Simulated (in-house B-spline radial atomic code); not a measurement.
**U⁶²⁺: 1s1 2s2 2p6 3s2 3p6 3d10 4s2 4p1 (with a hole in an inner shell)**

Method: Dirac-Hartree-Fock, average of configuration, Fermi nucleus of rms radius 5.8571 fm. Calculated with an all-electron radial atomic-structure program (B-spline basis).

Z_r = [3n² - l(l+1)]/(2<r>); Z_e = n√(-2ε); the last column is Slater's effective charge. Values are occupation-weighted means over j. An effective charge above Z reflects the relativistic contraction of the inner shells.

```json
{"shell": "1s", "electrons": "1", "ε (eV)": "-121990", "<r> (bohr)": "0.01363", "Z_r": "110.04", "Z_e": "94.69", "Slater": "92.00"}
{"shell": "2s", "electrons": "2", "ε (eV)": "-26160", "<r> (bohr)": "0.0559", "Z_r": "107.34", "Z_e": "87.70", "Slater": "88.70"}
{"shell": "2p", "electrons": "6", "ε (eV)": "-22837", "<r> (bohr)": "0.05186", "Z_r": "96.42", "Z_e": "81.94", "Slater": "88.70"}
{"shell": "3s", "electrons": "2", "ε (eV)": "-9341", "<r> (bohr)": "0.1428", "Z_r": "94.55", "Z_e": "78.61", "Slater": "81.75"}
{"shell": "3p", "electrons": "6", "ε (eV)": "-8367.2", "<r> (bohr)": "0.1448", "Z_r": "86.32", "Z_e": "74.40", "Slater": "81.75"}
{"shell": "3d", "electrons": "10", "ε (eV)": "-7390.4", "<r> (bohr)": "0.1323", "Z_r": "79.35", "Z_e": "69.92", "Slater": "71.85"}
{"shell": "4s", "electrons": "2", "ε (eV)": "-4573.6", "<r> (bohr)": "0.2831", "Z_r": "84.78", "Z_e": "73.34", "Slater": "67.00"}
{"shell": "4p", "electrons": "1", "ε (eV)": "-4219.4", "<r> (bohr)": "0.2925", "Z_r": "78.63", "Z_e": "70.44", "Slater": "67.00"}
```

The least bound orbital is 4p3/2 at -4108 eV, and it is also the most diffuse (<r> = 0.3004 bohr). The part-filled 1s shell lies below the filled 4s shell in orbital energy.

Spin-orbit splittings of the orbital energies (j = l + 1/2 above j = l - 1/2 when positive): 2p 4002 eV, 3p 975 eV, 3d 201.2 eV, 4p 334.5 eV.

For the 1s electron the small component carries 12.8 % of the norm, the zero-frequency Breit interaction raises the level by 185.1 eV, self-energy by 351.9 eV, and vacuum polarisation lowers it by 87.74 eV.

Time and hardware: the calculation behind this took 0.47 s (wall time) on one thread (processor not recorded).
